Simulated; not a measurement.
Species: neutral darmstadtium. Configuration: [Rn] 5f14 6d9 7s1 (a chosen configuration; the ground configuration is not known). Method: scalar-relativistic Kohn-Sham, XLYP, spin-polarised, spherical densities, finite nucleus; open shells are filled with parallel spins first (spin-orbit coupling, left out, can overturn this in heavy ions); Fermi nuclear charge, rms radius 6.05 fm (estimated from 0.836 A^(1/3) + 0.57 fm); computed with a radial shooting solver on a logarithmic mesh with Libxc functionals.

Unscreened Slater integrals over Kohn-Sham orbitals (hartree). They are taken over the spin-up orbitals.

integral      value
F0(6d,6d)   0.46813
F2(6d,6d)   0.24155
F4(6d,6d)   0.15910
F0(6d,7s)   0.38388
G2(6d,7s)   0.14092
F0(6d,6p)   0.55599
F2(6d,6p)   0.26017
G1(6d,6p)   0.28440
G3(6d,6p)   0.17804
F0(6d,5f)   0.60049
F2(6d,5f)   0.16713
F4(6d,5f)  0.081232
G1(6d,5f)  0.056907
G3(6d,5f)  0.050241
G5(6d,5f)  0.040259
F0(7s,7s)   0.34123
F0(7s,6p)   0.42096
G1(7s,6p)  0.044613
F0(7s,5f)   0.43969
G3(7s,5f)  0.016805
F0(6p,6p)   0.73088
F2(6p,6p)   0.39994
F0(6p,5f)   0.85760
F2(6p,5f)   0.34726
G2(6p,5f)   0.17144
G4(6p,5f)   0.13568
F0(5f,5f)    1.2001
F2(5f,5f)   0.61055
F4(5f,5f)   0.40652
F6(5f,5f)   0.30188

Derived for the open shells (J is the average intra-shell exchange parameter used in DFT+U). 6d: Racah B = F2/49 - 5 F4/441 = 0.003126 hartree, C = 35 F4/441 = 0.01263 hartree, C/B = 4.04, F4/F2 = 0.659, J = (F2 + F4)/14 = 0.02862 hartree.

Timing: the calculation behind this took 0.53 s of wall time on one thread (processor not recorded).
